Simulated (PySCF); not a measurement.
Choosing a molecule for a target property.

Species are written as SMILES; each is one conformer at its optimised geometry, gas phase, non-relativistic unless stated; the electronic structure was computed with PySCF and density fitting.

Dipoles, sizes and rotational constants follow the conformer. The torsions of the flexible species, by atom-mapped SMILES:
- `[CH3:1][C:2](=[O:3])[CH2:4][P@@:5]1(=[O:6])[CH2:7][C@H:8]1[CH3:9]`: C1–C2–C4–P5 -87°, C2–C4–P5–O6 68°
- `[CH2:1]=[CH:2][CH2:3][C@H:4]([CH3:5])[NH:6][CH2:7][CH3:8]`: C1–C2–C3–C4 102°, C2–C3–C4–C5 63°, C3–C4–N6–C7 -71°, C4–N6–C7–C8 -178°
- `[CH2:1]=[CH:2][c:3]1[cH:4][s:5][c:6]([S:7](=[O:8])(=[O:9])[Cl:10])[cH:11]1`: C1–C2–C3–C4 177°, S5–C6–S7–O8 -160°
- `[CH3:1][C:2]([CH3:3])=[CH:4][C@@H:5]([CH3:6])[CH2:7][NH2:8]`: C2–C4–C5–C6 130°, C4–C5–C7–N8 177°, H–N8–C7–C5 64°, H–N8–C7–C5 -56°
- `[CH3:1][C@:2]([SiH3:3])([CH2:4][NH2:5])[SiH2:6][S:7][SiH3:8]`: C1–C2–C4–N5 84°, C1–C2–Si6–S7 173°, C2–Si6–S7–Si8 93°, H–N5–C4–C2 161°, H–N5–C4–C2 -79°
- `[CH3:1][CH2:2][N:3]([CH2:4][CH3:5])[CH:6]1[CH2:7][CH2:8]1`: C1–C2–N3–C4 158°, C2–N3–C4–C5 64°, C2–N3–C6–C7 162°
- `[CH2:1]=[CH:2][C@@H:3]1[CH2:4][O:5][C+:6]([C@H:7]([CH3:8])[F:9])[O:10]1`: C1–C2–C3–C4 118°, O5–C6–C7–C8 -58°

(1) Wanted: dipole moment below 1.7 D (PBE0/pcSseg-1) and HOMO energy above -6.3 eV (PBE0/pcSseg-1), at GFN2-xTB geometries. Which candidate meets both?
A. `CC#Cc1cc[nH]n1`
B. `CC(=O)C[P@@]1(=O)C[C@H]1C`
C. `C=Cc1csc(S(=O)(=O)Cl)c1`
D. `NC[C@H](C)C=C(C)C`
E. `C=CC[C@H](C)NCC`

(2) Wanted: HOMO–LUMO gap between 6.5 eV and 7.3 eV (PBE0/pcSseg-1) and smallest rotational constant above 0.7 GHz (GFN2-xTB), at GFN2-xTB geometries. Which candidate meets both?
A. `C=CC[C@H](C)NCC`
B. `s1cc(cc1S(=O)(=O)Cl)C=C`
C. `CCN(CC)C1CC1`
D. `CC(=O)C[P@@]1(=O)C[C@H]1C`
E. `CC#Cc1cc[nH]n1`
F. `O1C[C@@H](C=C)O[C+]1[C@@H](F)C`
G. `C[C@]([SiH3])(CN)[SiH2]S[SiH3]`

## Answers

(1) E. Computed values:
| species | dipole moment | HOMO energy |
| --- | --- | --- |
| C=CC[C@H](C)NCC | 0.67 D | -6.20 eV |
| NC[C@H](C)C=C(C)C | 1.53 D | -6.33 eV |
| CC#Cc1cc[nH]n1 | 1.84 D | -6.54 eV |
| CC(=O)C[P@@]1(=O)C[C@H]1C | 2.95 D | -7.12 eV |
| C=Cc1csc(S(=O)(=O)Cl)c1 | 5.23 D | -7.31 eV |

(2) E. Computed values:
```
                       species  HOMO–LUMO gap  smallest rotational constant
       s1cc(cc1S(=O)(=O)Cl)C=C        5.09 eV                     0.420 GHz
O1C[C@@H](C=C)O[C+]1[C@@H](F)C        5.49 eV                     0.797 GHz
     CC(=O)C[P@@]1(=O)C[C@H]1C        6.24 eV                     0.861 GHz
               C=CC[C@H](C)NCC        6.43 eV                     1.031 GHz
                CC#Cc1cc[nH]n1        6.56 eV                     0.919 GHz
C[C@]([SiH3])(CN)[SiH2]S[SiH3]        7.14 eV                     0.560 GHz
                  CCN(CC)C1CC1        7.54 eV                     1.150 GHz
```

Time and hardware: 8 timed runs behind this (PBE0/pcSseg-1 NMR shielding; inputs of 14 to 23 atoms) needed 22 s to 1.9 min of wall time each (median 42 s), on one thread of various AMD EPYC and Arm Neoverse processors (where recorded). Some hosts were shared with other jobs.
